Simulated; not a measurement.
Program: an electronic-structure code.

input.yaml

```yaml
crystal:
  periodic: [false, false, false]
  atoms:
    - { symbol: Cl, position_ang: [-2.596002, 1.087852, -1.934193] }
    - { symbol: Ga, position_ang: [-2.612538, -0.238604, -0.026184] }
    - { symbol: C, position_ang: [0.742827, 0.386543, 0.859158] }
    - { symbol: C, position_ang: [0.872755, -0.850909, 0.037204] }
    - { symbol: "N", position_ang: [-0.235881, 0.09026, -0.202552] }
    - { symbol: H, position_ang: [0.345873, 0.318362, 1.885967] }
    - { symbol: H, position_ang: [1.45084, 1.213898, 0.687896] }
    - { symbol: H, position_ang: [0.570491, -1.821698, 0.464624] }
    - { symbol: H, position_ang: [1.673662, -0.903914, -0.718462] }
    - { symbol: H, position_ang: [-0.128927, 0.667009, -1.050558] }
basis:
  gaussian: { orbitals: def2-SVP }
hamiltonian:
  xc: revpbe
  dispersion: d4
neb:
  order_check: false
  images: 5
  f_tol: 0.03
  max_iterations: 8
  final_atoms:
    - { symbol: Cl, position_ang: [-3.0723568, 0.84416831, -2.17332714] }
    - { symbol: Ga, position_ang: [-2.64345802, 0.6449596, 0.09649474] }
    - { symbol: C, position_ang: [1.01160586, -0.29093495, 1.18528627] }
    - { symbol: C, position_ang: [0.74474833, -0.18042482, -0.28418213] }
    - { symbol: "N", position_ang: [-0.41071972, 0.11300294, -0.7580047] }
    - { symbol: H, position_ang: [0.09897747, -0.09075885, 1.77748678] }
    - { symbol: H, position_ang: [1.81055222, 0.42293598, 1.48007716] }
    - { symbol: H, position_ang: [1.39701202, -1.30488897, 1.4260571] }
    - { symbol: H, position_ang: [1.61343893, -0.36873585, -0.95798679] }
    - { symbol: H, position_ang: [-0.46670029, 0.1594756, -1.7890013] }
  initial_path: idpp
  optimiser: cg
```

Launched with:

```bash
$ dft run input.yaml --threads 2 --pin off --max-ram 3072MiB --backend cpu --events-out ev --progress --plain --runs-dir out
```

Question: Does this input run?

Answer: The input was rejected before any iteration.

```
Error: YAML parse error: error: line 36 column 14: unknown variant `cg`, expected one of quadratic_models, fire, lbfgs
  --> <input>:36:14
   |
34 |     - { symbol: H, position_ang: [-0.46670029, 0.1594756, -1.7890013] }
35 |   initial_path: idpp
36 |   optimiser: cg
   |              ^ unknown variant `cg`, expected one of quadratic_models, fire, lbfgs
```

The revPBE-D4/def2-SVP path search behind this (10 atoms in its input) lasted 0.02 s of wall time on 2 threads of Arm Neoverse V1. The host was shared, and the program was a development build.
